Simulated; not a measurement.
Values are calculated unless marked as measured or tabulated.
The selenium ion Se3+, 31 electrons, occupied as [Ar] 3d10 4s1 4p2 (not the ground configuration).

Code: a radial shooting solver on a logarithmic mesh with Libxc functionals. Model: scalar-relativistic Kohn-Sham, TASK exchange with Perdew-Wang LDA correlation, spin-polarised, spherical densities, finite nucleus; open shells are filled with parallel spins first; meta-GGA in the generalised Kohn-Sham scheme; Fermi nuclear charge, rms radius 4.14 fm.

Energy parts (eV):
total: -66043.516
kinetic: 67377.071
electron-nucleus: -158086.837
Hartree: 27021.338
exchange-correlation: -2355.088

Orbitals (lengths in bohr, moments of r in powers of bohr; r(max) is where P^2 peaks):
orbital,occ.,eigenvalue (eV),<1/r>,r(max)
1s up,1,-12578.63,34.53,0.02881
1s down,1,-12578.24,34.53,0.02881
2s up,1,-1661.333,7.637,0.1645
2s down,1,-1661.246,7.637,0.1646
2p up,3,-1465.107,7.471,0.1317
2p down,3,-1464.862,7.470,0.1317
3s up,1,-258.4340,2.490,0.5028
3s down,1,-258.2215,2.490,0.5030
3p up,3,-196.2553,2.337,0.5007
3p down,3,-195.9480,2.340,0.5010
3d up,5,-92.9333,2.035,0.4539
3d down,5,-92.1613,2.059,0.4533
4s up,1,-53.4885,0.8091,1.457
4p up,2,-39.3704,0.7126,1.627

The highest occupied level is 4p up at -39.370 eV. The electron density at the nucleus is 4.026e+04 e/bohr^3 (large components only). The spin density at the nucleus is 37.03 e/bohr^3 (1s -0.33, 2s 0.40, 3s 0.24, 4s 36.72).

Empty levels of this run are not shown, since the potential may be unsettled where no density lies.

Cost: the run behind this took 0.17 s on one thread (processor not recorded).
